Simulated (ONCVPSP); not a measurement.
# Ra: one change to an ONCV potential, before and after

| Quantity | Value |
| --- | --- |
| Element | Ra |
| Generator | ONCVPSP 4.0.1 |
| Type | optimised norm-conserving Vanderbilt (ONCV) |
| Functional | LDA (Perdew-Zunger) |
| Relativity | scalar-relativistic |
| Frozen core | [Xe] 4f14 5d10 |
| Valence charge | 10 |
| Reference configuration | 6s2 6p6 7s1.5 (charge +0.5) |
| Partial waves | 6s+7s: rc 2.85 bohr, ncon 5, nbas 10, qcut 3.6 1/bohr, 2 projectors; 6p: rc 2.85 bohr, ncon 3, nbas 6, qcut 3.7 1/bohr, 2 projectors, debl 2.3 Ha; d scattering state at 0.26 Ha: rc 2.30 bohr, ncon 3, nbas 6, qcut 4.3 1/bohr, 2 projectors, debl 0.8 Ha |
| Local potential | polynomial inside 1.90 bohr (lpopt 5, dvloc0 0 Ha) |
| Core correction | none |

In the d channel the program set the typed energies aside and used 0.050, 0.850 Ha.

Change: d: nproj 0; local potential the d channel. In the d channel the program set the typed energies aside and used 0.050 Ha.

Cutoffs: the cutoffs (Ha) at which the residual kinetic energy of the hardest occupied pseudo-wave falls to 1 and 0.1 mHa per electron; they do not see the model core or the augmentation charge, which bear on the density cutoff. Errors are all-electron minus pseudo energies relative to the spin-unpolarised reference configuration.

Question: Predict the effect on cutoff, ghosts and configuration errors.

Answer: The potential gets neither clearly harder nor softer (5.1 Ha and 9.3 Ha → 5.1 Ha and 9.3 Ha); the lowest positive-energy flag moves from s at 29.1 eV to none; of the 4 tests that both files solve, the error grows in 1 and shrinks in 0 by more than 15 % and 0.3 meV (median size 2.0 → 1.9 meV); the range in which the s phases agree widens (upper end 1.0 → 2.5); neither file shows a bound ghost.

| quantity | base | changed |
| --- | --- | --- |
| cutoff, loose | 5.1 Ha | 5.1 Ha |
| cutoff, tight | 9.3 Ha | 9.3 Ha |
| bound ghosts | none | none |
| GHOST(+) flags under 300 eV | s at 29.1 eV, p at 86.5 eV | none |
| error for 6s2 6p6 7s2, meV [ΔE -2.26 eV] | +0.3 | +0.3 |
| error for 6s2 6p6 7s1, meV [ΔE 3.39 eV] | -0.6 | -0.6 |
| error for 6s2 6p6 7s0, meV [ΔE 13.75 eV] | -3.3 | -3.3 |
| error for 6s2 6p6 7s0 7p1, meV [ΔE 6.58 eV] | +6.7 | +8.0 |
| s: phases at 2.90 bohr within 0.05 rad from the reference energy up to (Ha; the scan ends near 5) | 1.0 | 2.5 |
| p: phases at 2.90 bohr within 0.05 rad from the reference energy up to (Ha; the scan ends near 5) | 3.0 | 3.6 |
| d: phases at 2.34 bohr within 0.05 rad from the reference energy up to (Ha; the scan ends near 5) | 2.5 | 2.2 |

Run times: of two timed runs behind this, the shorter took 3.2 s of wall time and the longer 3.5 s, on one thread (processor not recorded).
